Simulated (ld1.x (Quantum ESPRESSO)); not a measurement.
## How hard is this Bk RRKJ potential?

- Element: berkelium (Bk)
- Generator: ld1.x (Quantum ESPRESSO) 7.5
- Type: norm-conserving RRKJ (Kleinman–Bylander form)
- Functional: PBE
- Relativity: scalar-relativistic
- Frozen core: [Xe] 4f14 5d10 5f8
- Valence charge: 11
- Reference configuration: 6s2 6p6 6d1 7s1.5 7p0 (charge +0.5)
- Partial waves: 6p (bound): rc 2.90 bohr; 6d (bound): rc 3.60 bohr; 6s (bound): rc 1.70 bohr
- Local potential: the s channel
- Core correction: a·sin(br)/r model core inside 1.75 bohr

Occupied shells without a wave of their own: 7s. They enter only through the test configuration that unscreens the potential, and ld1.x also counts them in the model core charge.

The pseudo-atom Hamiltonian at the reference potential is diagonalised in spherical Bessel functions j_l(qr) that vanish at 20 bohr, with q² up to the cutoff. All-electron valence levels (Ry): 6p -2.1782, 7p -0.2354, 6d -0.3464, 6s -4.4965, 7s -0.5311.

Problem. How do the lowest levels (Ry) of each channel move with the cutoff, and are there ghosts?

Solution.

```tsv
cutoff (Ry)	p #1	p #2	d #1	s #1	s #2	s #3	f #1	f #2	Σ f·Δε (mRy)
8	-2.1295	-0.2313	-0.3389	-3.9988	-0.4981	-0.0994	0.0169	0.1118	1380.0
18	-2.1782	-0.2409	-0.3464	-4.4207	-0.5394	-0.1066	0.0167	0.1107	174.5
30	-2.1782	-0.2410	-0.3464	-4.4657	-0.5521	-0.1091	0.0167	0.1106	65.6
50	-2.1782	-0.2412	-0.3464	-4.4924	-0.5539	-0.1094	0.0167	0.1106	9.3
70	-2.1782	-0.2412	-0.3464	-4.4951	-0.5547	-0.1096	0.0167	0.1106	2.8
110	-2.1782	-0.2412	-0.3464	-4.4964	-0.5548	-0.1096	0.0167	0.1106	0.1
400	-2.1782	-0.2412	-0.3464	-4.4965	-0.5548	-0.1096	0.0167	0.1106	0.0
```

Result: no extra level below or beside the all-electron valence levels (p, d, s, f tested); 10 mRy is reached at 50 Ry and 1 mRy at 90 Ry.

The potential misses its own reference levels by up to 0.3 eV. ld1.x takes every shell without a wave as core, so the model core holds the 7s electrons as well and exchange and correlation see them twice. This cancels in the reference configuration, but the file is broken for other ones, and its errors say nothing about a proper core correction. Its largest configuration-test error is -1569 meV.

The calculation behind this took 2.8 s of wall time on one thread (processor not recorded).
